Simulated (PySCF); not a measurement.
PySCF job for BClH5NO2Si, SMILES OB(O)N[SiH2]Cl, PBE/def2-TZVP. The structure is a stationary point at ωB97X-D3(BJ)/def2-SVP. This is a generated structure with no PubChem entry under its InChIKey; it may be hypothetical. The values are those of a single conformer.

```python
import numpy as np
from pyscf import gto, scf, dft, lo
from pyscf.data import radii
from pyscf.prop.polarizability import rks as pol

mol = gto.M(
    atom='''
    Si   -0.65723990    0.83261583   -0.00000000
    Cl    0.41215288    2.61071817   -0.00000000
    N     0.52970406   -0.43144478    0.00000000
    B     0.17154752   -1.81268339   -0.00000001
    O     1.15360007   -2.77290430    0.00000000
    O    -1.18592082   -2.07053187    0.00000000
    H    -1.50839643    0.82704896    1.21578762
    H    -1.50839643    0.82704896   -1.21578761
    H     1.51373721   -0.18686484    0.00000000
    H     0.83903003   -3.68088966   -0.00000000
    H    -1.44831467   -2.99415409   -0.00000000
    ''',
    basis='def2-TZVP',
    charge=0,
    spin=0,
    symmetry=True,
    max_memory=1600,
    verbose=4,
)
mf = dft.RKS(mol, xc='pbe').density_fit(auxbasis='def2-universal-jkfit')
mf.grids.level = 3
mf.conv_tol = 1e-10
mf.max_cycle = 100
mf.kernel()
mf.analyze()

# [left out here: the lines that compute and print the populations, bond orders and multipoles]
```

Output:

```
PySCF version 2.14.0

[INPUT] verbose = 4
[INPUT] num. atoms = 11
[INPUT] num. electrons = 64
[INPUT] charge = 0
[INPUT] spin (= nelec alpha-beta = 2S) = 0
[INPUT] symmetry True subgroup None
[INPUT] Mole.unit = angstrom
[INPUT] Symbol           X                Y                Z      unit          X                Y                Z       unit  Magmom
[INPUT]  1 Si    -0.657239900000   0.832615830000   0.000000000000 AA   -1.242003409137   1.573415885677   0.000000000000 Bohr   0.0
[INPUT]  2 Cl     0.412152880000   2.610718170000   0.000000000000 AA    0.778856064651   4.933542329726   0.000000000000 Bohr   0.0
[INPUT]  3 N      0.529704060000  -0.431444780000   0.000000000000 AA    1.000995600470  -0.815312472073   0.000000000000 Bohr   0.0
[INPUT]  4 B      0.171547520000  -1.812683390000  -0.000000010000 AA    0.324177830148  -3.425475157648  -0.000000018897 Bohr   0.0
[INPUT]  5 O      1.153600070000  -2.772904300000   0.000000000000 AA    2.179988189579  -5.240029696629   0.000000000000 Bohr   0.0
[INPUT]  6 O     -1.185920820000  -2.070531870000   0.000000000000 AA   -2.241065555220  -3.912738166484   0.000000000000 Bohr   0.0
[INPUT]  7 H     -1.508396430000   0.827048960000   1.215787620000 AA   -2.850456139972   1.562896026006   2.297505627437 Bohr   0.0
[INPUT]  8 H     -1.508396430000   0.827048960000  -1.215787610000 AA   -2.850456139972   1.562896026006  -2.297505608540 Bohr   0.0
[INPUT]  9 H      1.513737210000  -0.186864840000   0.000000000000 AA    2.860548751463  -0.353123369911   0.000000000000 Bohr   0.0
[INPUT] 10 H      0.839030030000  -3.680889660000   0.000000000000 AA    1.585536966986  -6.955873352143   0.000000000000 Bohr   0.0
[INPUT] 11 H     -1.448314670000  -2.994154090000   0.000000000000 AA   -2.736918068490  -5.658131204846   0.000000000000 Bohr   0.0

nuclear repulsion = 343.516646326382
point group symmetry = Cs
symmetry origin: [ 2.65742733e-09  2.06688791e-09 -1.18107883e-09]
symmetry axis x: [ 1.00000000e+00 -2.95570717e-10 -5.97035552e-10]
symmetry axis y: [-2.95570718e-10 -1.00000000e+00 -3.80290760e-10]
symmetry axis z: [ 5.97035552e-10 -3.80290821e-10  1.00000000e+00]
num. orbitals of irrep A' = 155
num. orbitals of irrep A" = 73
number of shells = 90
number of NR pGTOs = 350
number of NR cGTOs = 228
basis = def2-TZVP
ecp = {}


******** <class 'pyscf.df.df_jk.DFSymAdaptedRKS'> ********
method = DFSymAdaptedRKS
initial guess = minao
damping factor = 0
level_shift factor = 0
DIIS = <class 'pyscf.scf.diis.CDIIS'>
diis_start_cycle = 1
diis_space = 8
diis_damp = 0
SCF conv_tol = 1e-10
SCF conv_tol_grad = None
SCF max_cycles = 100
direct_scf = False
XC library pyscf.dft.libxc version 7.1.2
    S. Lehtola, C. Steigemann, M. J. T. Oliveira, and M. A. L. Marques,  SoftwareX 7, 1–5 (2018)
XC functionals = pbe
    J. P. Perdew, K. Burke, and M. Ernzerhof,  Phys. Rev. Lett. 77, 3865 (1996)
    J. P. Perdew, K. Burke, and M. Ernzerhof,  Phys. Rev. Lett. 78, 1396 (1997)
    J. P. Perdew, K. Burke, and M. Ernzerhof,  Phys. Rev. Lett. 77, 3865 (1996)
    J. P. Perdew, K. Burke, and M. Ernzerhof,  Phys. Rev. Lett. 78, 1396 (1997)
radial grids:
    Treutler-Ahlrichs [JCP 102, 346 (1995); DOI:10.1063/1.469408] (M4) radial grids

becke partition: Becke, JCP 88, 2547 (1988); DOI:10.1063/1.454033
pruning grids: <function nwchem_prune>
grids dens level: 3
symmetrized grids: True
atomic radii adjust function: <function treutler_atomic_radii_adjust>
small_rho_cutoff = 0
Freeze 0 electrons in irreps []
    64 free electrons in irreps A' A"
Set gradient conv threshold to 1e-05
Initial guess from minao.
tot grids = 143216
init E= -982.956864250985
HOMO (A") = -0.315019639228876  LUMO (A') = -0.0549573774731719  gap/eV = 7.07665
cycle= 1 E= -982.258258218236  delta_E= 0.699  |g|= 1.14  |ddm|= 2.67
HOMO (A") = -0.104485335082909  LUMO (A') = 0.00125547378267594  gap/eV = 2.87735
cycle= 2 E= -981.602154168571  delta_E= 0.656  |g|= 2.15  |ddm|= 2.35
HOMO (A") = -0.23664070579887  LUMO (A') = -0.0386005209631434  gap/eV = 5.38895
cycle= 3 E= -982.490167246717  delta_E= -0.888  |g|= 0.126  |ddm|= 1.87
HOMO (A") = -0.240576558852286  LUMO (A') = -0.0308589495418571  gap/eV = 5.70671
cycle= 4 E= -982.492580276118  delta_E= -0.00241  |g|= 0.0823  |ddm|= 0.176
HOMO (A") = -0.234918962473946  LUMO (A') = -0.0313510341594055  gap/eV = 5.53937
cycle= 5 E= -982.49380404055  delta_E= -0.00122  |g|= 0.0234  |ddm|= 0.0667
HOMO (A") = -0.236952991611789  LUMO (A') = -0.0316385440240461  gap/eV = 5.58689
cycle= 6 E= -982.493915517687  delta_E= -0.000111  |g|= 0.00872  |ddm|= 0.0198
HOMO (A") = -0.236245974188673  LUMO (A') = -0.0317478620753486  gap/eV = 5.56468
cycle= 7 E= -982.49392907719  delta_E= -1.36e-05  |g|= 0.00193  |ddm|= 0.00637
HOMO (A") = -0.236418685963281  LUMO (A') = -0.0318063151101725  gap/eV = 5.56779
cycle= 8 E= -982.493930021357  delta_E= -9.44e-07  |g|= 0.000716  |ddm|= 0.00216
HOMO (A") = -0.236390280713934  LUMO (A') = -0.0317979197998015  gap/eV = 5.56724
[...]
pop of  1 Cl 3dxz         0.00121
pop of  1 Cl 3dx2-y2      0.00445
pop of  1 Cl 4dxy         0.00036
pop of  1 Cl 4dyz         0.00031
pop of  1 Cl 4dz^2        0.00016
pop of  1 Cl 4dxz         0.00015
pop of  1 Cl 4dx2-y2      0.00034
pop of  1 Cl 4f-3         0.00028
pop of  1 Cl 4f-2         0.00017
pop of  1 Cl 4f-1         0.00027
pop of  1 Cl 4f+0         0.00012
pop of  1 Cl 4f+1         0.00011
pop of  1 Cl 4f+2         0.00007
pop of  1 Cl 4f+3         0.00058
pop of  2 N 1s            1.99989
pop of  2 N 2s            1.28015
pop of  2 N 3s            0.00167
pop of  2 N 4s            0.00180
pop of  2 N 5s            0.00012
pop of  2 N 2px           1.27969
pop of  2 N 2py           1.35148
pop of  2 N 2pz           1.64573
pop of  2 N 3px           0.00178
pop of  2 N 3py           0.00101
pop of  2 N 3pz           0.01399
pop of  2 N 4px           0.00137
pop of  2 N 4py           0.00110
pop of  2 N 4pz           0.00025
pop of  2 N 3dxy          0.00114
pop of  2 N 3dyz          0.00009
pop of  2 N 3dz^2         0.00283
pop of  2 N 3dxz          0.00028
pop of  2 N 3dx2-y2       0.00062
pop of  2 N 4dxy          0.00030
pop of  2 N 4dyz          0.00021
pop of  2 N 4dz^2         0.00042
pop of  2 N 4dxz          0.00010
pop of  2 N 4dx2-y2       0.00029
pop of  2 N 4f-3          0.00044
pop of  2 N 4f-2          0.00002
pop of  2 N 4f-1          0.00042
pop of  2 N 4f+0          0.00043
pop of  2 N 4f+1          0.00047
pop of  2 N 4f+2          0.00002
pop of  2 N 4f+3          0.00045
pop of  3 B 1s            1.99953
pop of  3 B 2s            0.62603
pop of  3 B 3s            0.00544
pop of  3 B 4s            0.00059
pop of  3 B 5s            0.00129
pop of  3 B 2px           0.61116
pop of  3 B 2py           0.68868
pop of  3 B 2pz           0.59063
pop of  3 B 3px           0.01770
pop of  3 B 3py           0.00806
pop of  3 B 3pz           0.00234
pop of  3 B 4px           0.00284
pop of  3 B 4py           0.00215
pop of  3 B 4pz           0.00060
pop of  3 B 3dxy          0.00197
pop of  3 B 3dyz          0.00687
pop of  3 B 3dz^2         0.00148
pop of  3 B 3dxz          0.00429
pop of  3 B 3dx2-y2       0.00290
pop of  3 B 4dxy          0.00076
pop of  3 B 4dyz          0.00022
pop of  3 B 4dz^2         0.00016
pop of  3 B 4dxz          0.00016
pop of  3 B 4dx2-y2       0.00064
pop of  3 B 4f-3          0.00031
pop of  3 B 4f-2          0.00006
pop of  3 B 4f-1          0.00113
pop of  3 B 4f+0          0.00070
pop of  3 B 4f+1          0.00065
pop of  3 B 4f+2          0.00008
pop of  3 B 4f+3          0.00030
pop of  4 O 1s            1.99993
pop of  4 O 2s            1.56925
pop of  4 O 3s            0.00316
pop of  4 O 4s            0.00102
pop of  4 O 5s            0.00003
pop of  4 O 2px           1.75007
pop of  4 O 2py           1.36991
pop of  4 O 2pz           1.79801
pop of  4 O 3px           0.00315
pop of  4 O 3py           0.00579
pop of  4 O 3pz           0.00323
pop of  4 O 4px           0.00036
pop of  4 O 4py           0.00016
pop of  4 O 4pz           0.00017
pop of  4 O 3dxy          0.00380
pop of  4 O 3dyz          0.00011
pop of  4 O 3dz^2         0.00292
pop of  4 O 3dxz          0.00202
pop of  4 O 3dx2-y2       0.00167
pop of  4 O 4dxy          0.00027
pop of  4 O 4dyz          0.00002
pop of  4 O 4dz^2         0.00034
pop of  4 O 4dxz          0.00013
pop of  4 O 4dx2-y2       0.00009
pop of  4 O 4f-3          0.00026
pop of  4 O 4f-2          0.00001
pop of  4 O 4f-1          0.00027
pop of  4 O 4f+0          0.00014
pop of  4 O 4f+1          0.00016
pop of  4 O 4f+2          0.00003
pop of  4 O 4f+3          0.00040
pop of  5 O 1s            1.99993
pop of  5 O 2s            1.56871
pop of  5 O 3s            0.00310
pop of  5 O 4s            0.00101
pop of  5 O 5s            0.00004
pop of  5 O 2px           1.61796
pop of  5 O 2py           1.50362
pop of  5 O 2pz           1.80862
pop of  5 O 3px           0.00445
pop of  5 O 3py           0.00350
pop of  5 O 3pz           0.00371
pop of  5 O 4px           0.00021
pop of  5 O 4py           0.00033
pop of  5 O 4pz           0.00017
pop of  5 O 3dxy          0.00118
pop of  5 O 3dyz          0.00093
pop of  5 O 3dz^2         0.00275
pop of  5 O 3dxz          0.00100
pop of  5 O 3dx2-y2       0.00384
pop of  5 O 4dxy          0.00012
pop of  5 O 4dyz          0.00007
pop of  5 O 4dz^2         0.00032
pop of  5 O 4dxz          0.00006
pop of  5 O 4dx2-y2       0.00019
pop of  5 O 4f-3          0.00027
pop of  5 O 4f-2          0.00005
pop of  5 O 4f-1          0.00026
pop of  5 O 4f+0          0.00015
pop of  5 O 4f+1          0.00018
pop of  5 O 4f+2          0.00000
pop of  5 O 4f+3          0.00039
pop of  6 H 1s            1.09124
pop of  6 H 2s            0.00428
pop of  6 H 3s            0.00154
pop of  6 H 2px           0.00130
pop of  6 H 2py           0.00031
pop of  6 H 2pz           0.00309
pop of  7 H 1s            1.09124
pop of  7 H 2s            0.00428
pop of  7 H 3s            0.00154
pop of  7 H 2px           0.00130
pop of  7 H 2py           0.00031
pop of  7 H 2pz           0.00309
pop of  8 H 1s            0.73084
pop of  8 H 2s            0.00541
pop of  8 H 3s            0.00424
pop of  8 H 2px           0.00053
pop of  8 H 2py           0.00017
pop of  8 H 2pz           0.00127
pop of  9 H 1s            0.64052
pop of  9 H 2s            0.00698
pop of  9 H 3s            0.00613
pop of  9 H 2px           0.00129
pop of  9 H 2py           0.00065
pop of  9 H 2pz           0.00173
pop of  10 H 1s           0.63837
pop of  10 H 2s           0.00694
pop of  10 H 3s           0.00630
pop of  10 H 2px          0.00107
pop of  10 H 2py          0.00080
pop of  10 H 2pz          0.00170
 [note: PySCF takes these on meta-Lowdin orbitals]
 ** Mulliken atomic charges  **
charge of    0Si =      0.77414
charge of    1Cl =     -0.30343
charge of    2N =     -0.58856
charge of    3B =      0.42031
charge of    4O =     -0.51687
charge of    5O =     -0.52713
charge of    6H =     -0.10176
charge of    7H =     -0.10176
charge of    8H =      0.25754
charge of    9H =      0.34270
charge of   10H =      0.34482
Dipole moment(X, Y, Z, Debye): -0.56296, -3.76141, -0.00000
Mulliken charges [ 0.3885 -0.2474 -0.3488  0.2617 -0.392  -0.4112 -0.0307 -0.0307  0.2165
  0.2971  0.2969] spin [0. 0. 0. 0. 0. 0. 0. 0. 0. 0. 0.]
lowdin charges [-0.0617  0.1986  0.055  -1.098   0.1873  0.188  -0.033  -0.033   0.2039
  0.1969  0.1961] spin [0. 0. 0. 0. 0. 0. 0. 0. 0. 0. 0.]
meta_lowdin charges [ 0.7741 -0.3034 -0.5886  0.4203 -0.5169 -0.5271 -0.1018 -0.1018  0.2575
  0.3427  0.3448] spin [0. 0. 0. 0. 0. 0. 0. 0. 0. 0. 0.]
IAO charges [ 0.9201 -0.3253 -0.7259  0.4949 -0.5518 -0.5608 -0.1339 -0.1339  0.2915
  0.3615  0.3635] spin [0. 0. 0. 0. 0. 0. 0. 0. 0. 0. 0.]
bond order Si1-Cl2: Mayer 1.153, Wiberg (Lowdin) 1.814
bond order Si1-N3: Mayer 1.115, Wiberg (Lowdin) 1.309
bond order Si1-B4: Mayer 0.057, Wiberg (Lowdin) 0.283
bond order N3-B4: Mayer 1.236, Wiberg (Lowdin) 1.623
bond order N3-O5: Mayer -0.006, Wiberg (Lowdin) 0.104
bond order B4-O5: Mayer 1.328, Wiberg (Lowdin) 1.963
bond order N3-O6: Mayer -0.004, Wiberg (Lowdin) 0.109
bond order B4-O6: Mayer 1.284, Wiberg (Lowdin) 1.912
bond order Si1-H7: Mayer 0.918, Wiberg (Lowdin) 0.933
bond order Si1-H8: Mayer 0.918, Wiberg (Lowdin) 0.933
bond order N3-H9: Mayer 0.891, Wiberg (Lowdin) 0.832
bond order B4-H9: Mayer 0.022, Wiberg (Lowdin) 0.128
bond order B4-H10: Mayer 0.029, Wiberg (Lowdin) 0.144
bond order O5-H10: Mayer 0.885, Wiberg (Lowdin) 0.961
bond order B4-H11: Mayer 0.027, Wiberg (Lowdin) 0.139
bond order O6-H11: Mayer 0.888, Wiberg (Lowdin) 0.965
dipole / D [-0.563  -3.7614 -0.    ] traceless quadrupole (Buckingham) / D A [[-5.3867  5.253  -0.    ]
 [ 5.253  12.1392  0.    ]
 [-0.      0.     -6.7525]]
ESP charges [ 0.0662 -0.1294 -0.4139  0.5303 -0.6536 -0.5706  0.0245  0.0245  0.315
  0.4155  0.3916]
Isotropic polarizability 66.4103919561
Polarizability anisotropy 30.0863249801
```

Self-consistency was reached.
